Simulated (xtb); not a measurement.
OZr, charge -1, doublet, at a GFN2-xTB geometry of the parent state (such geometries of metal compounds can be far from the true shape) (a state made from the parent by changing its charge; the spin is typed, not shown lowest).

The xtb input:
```
$ xtb mol.xyz --gfn 1 --chrg -1 --uhf 1 --json

# file mol.xyz
2

Zr    -0.00000000    -0.00000000    -0.29196683
O      0.00000000     0.00000000     1.45983413
```

Task: Predict the Mulliken charges in atom order from GFN1-xTB (xtb).

Result: Zr1 -0.35, O2 -0.65

Task: Estimate the total energy that GFN1-xTB returns for this input.

Result: -6.0698 Eh
